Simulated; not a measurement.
CH$_{4}$OSSi, SMILES `O[SiH2]C=S`, relaxed with RKS PBE-D4/def2-SVP from a rough embedded geometry. The force threshold is 0.03 eV/Å; the program also tests the step.

Total charge 0; spin multiplicity 1.

Start:

```xyz
8

O    -1.395    0.794    0.621
Si    0.089    0.191    0.678
C     0.685   -0.384   -0.990
S    -0.292   -1.088   -2.035
H    -2.037    0.438   -0.013
H     0.093   -0.914    1.674
H     1.031    1.223    1.223
H     1.826   -0.260   -1.159
```

| step | energy (eV) | largest force (eV/Å) | largest move (Å) |
| --- | --- | --- | --- |
| 1 | -21841.5117 | 2.424 | 0.000 |
| 2 | -21841.6870 | 1.134 | 0.141 |
| 3 | -21841.7396 | 0.858 | 0.170 |
| 4 | -21841.7909 | 0.363 | 0.089 |
| 5 | -21841.8190 | 0.624 | 0.169 |
| 6 | -21841.8314 | 0.368 | 0.021 |
| 7 | -21841.8451 | 0.156 | 0.124 |
| 8 | -21841.8483 | 0.066 | 0.040 |
| 9 | -21841.8493 | 0.015 | 0.023 |

End:

```xyz
8

O    -1.529    0.551    0.642
Si    0.099    0.217    0.798
C     0.665   -0.424   -0.906
S    -0.438   -0.539   -2.112
H    -1.797    0.328   -0.283
H     0.374   -0.849    1.823
H     0.906    1.439    1.144
H     1.719   -0.723   -1.106
```

It took 17 s on 2 threads of an Arm Neoverse V1 on a shared host, with 0.14 GiB of host memory at the peak.
